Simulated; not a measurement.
Reactions of CH₆F₂Si₂ (`FC[SiH2][SiH2]F`).

Program: an electronic-structure code. Geometries: PBE0-D4/def2-TZVP. ΔE: electronic, gas phase. CBS: MP2 limit from def2 TZ/QZ plus the TZ coupled-cluster correction, frozen cores. This one scheme is used for every species. For Br outer-core shells are correlated without core-valence functions, which leaves a few kJ/mol of doubt a bond. Scalar relativity is left out up to krypton. One conformer a species, not always the lowest.

Order these by ΔE at CCSD(T)/CBS, lowest first. (Estimate.)
A. `FC[SiH2][SiH2]F` + `N#C[SiH](F)Cl` → `FC[SiH2]F` + `N#C[SiH](Cl)[SiH2]F`
B. `FC[SiH2][SiH2]F` + `SSS` → `F[SiH2]SS` + `FC[SiH2]S`
C. `FC[SiH2][SiH2]F` + `BCBS` → `FC[SiH2]BS` + `BC[SiH2]F`
D. `FC[SiH2][SiH2]F` + `N[SiH2]S` → `N[SiH2]S[SiH2]F` + `FC[SiH3]`
E. `FC[SiH2][SiH2]F` + `BCC[SiH3]` → `BC[SiH2]CF` + `F[SiH2]C[SiH3]`
F. `FC[SiH2][SiH2]F` + HBr → `FC[SiH2]Br` + `F[SiH3]`
G. `FC[SiH2][SiH2]F` + `C=N` → `C=N[SiH2]F` + `FC[SiH3]`

B (-37.4 kcal/mol), F (-25.4 kcal/mol), E (-23.1 kcal/mol), D (-20.5 kcal/mol), G (-14.6 kcal/mol), C (+0.1 kcal/mol), A (+2.1 kcal/mol).

Largest T1 diagnostic: 0.014, for `FC[SiH2]BS`.

Wall-clock times of runs on species here (2 to 13 atoms): PBE0-D4/def2-TZVP relaxation (21 runs), 2.5 s to 5.3 min each; PBE0-D4/def2-TZVP vibrational analysis (17 runs), 3.5 s to 5.5 min each. They ran on 2 to 4 threads of various AMD EPYC, Arm Neoverse and Intel Xeon processors (where recorded). Some hosts were shared, so the times are rough. The program was a development build.
